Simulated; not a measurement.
Cu(SMe2)(vinyl) (C4H9CuS), relaxed as a singlet with RKS PBE-D4/def2-SVP, starting from the GFN2-xTB geometry. Force threshold 0.02 eV/Å.

The restricted singlet is unstable towards broken spin symmetry in Hartree–Fock (as tested in another run); at PBE-D4/def2-SVP this wasn't settled. Another isomer (singlet) lies 0.93 eV lower at PBE0-D4/def2-TZVP; other spin states weren't run for this one.

Start:

Cartesian coordinates in Å:
```
C 0.477 -2.202 1.053
C -1.890 -1.587 -0.248
C 1.063 2.312 -0.829
C 1.155 3.588 -0.457
Cu 0.184 0.833 0.073
S -0.833 -0.935 1.086
H 0.907 -2.271 0.058
H 0.045 -3.153 1.354
H 1.236 -1.898 1.766
H -1.318 -1.689 -1.165
H -2.289 -2.548 0.066
H -2.699 -0.879 -0.392
H 1.574 2.127 -1.785
H 0.713 3.959 0.459
H 1.674 4.344 -1.039
```

```tsv
step	energy (eV)	largest force component (eV/Å)	SCF passes
1	-59740.3252	1.230	22
2	-59740.4331	0.429	23
3	-59740.4485	0.061	23
4 (rejected)	-59740.4476	0.127	22
5	-59740.4493	0.023	23
6	-59740.4496	0.042	22
7	-59740.4498	0.033	23
8	-59740.4498	0.014	15
```

Force components are those of the run's own axes.

End:

```xyz
15

C     0.5001   -2.1779    1.0601
C    -1.8969   -1.5534   -0.2568
C     1.0702    2.2574   -0.8644
C     1.1191    3.5352   -0.4205
Cu    0.2162    0.8253    0.0114
S    -0.7914   -0.8858    1.0356
H     0.9517   -2.3008    0.0573
H     0.0684   -3.1340    1.4160
H     1.2757   -1.8357    1.7705
H    -1.3470   -1.7018   -1.2056
H    -2.3475   -2.5045    0.0887
H    -2.6934   -0.8015   -0.4103
H     1.5898    2.0778   -1.8311
H     0.6468    3.8572    0.5260
H     1.6381    4.3424   -0.9771
```

By distances, no bond broke or formed. The bond that changes most is C3–Cu5, from 1.94 to 1.88 Å (atoms count from 1).

No frequencies were taken in this run, so the end may be a saddle point.

It took 14 s on 4 threads of Arm Neoverse V1 on a shared host.
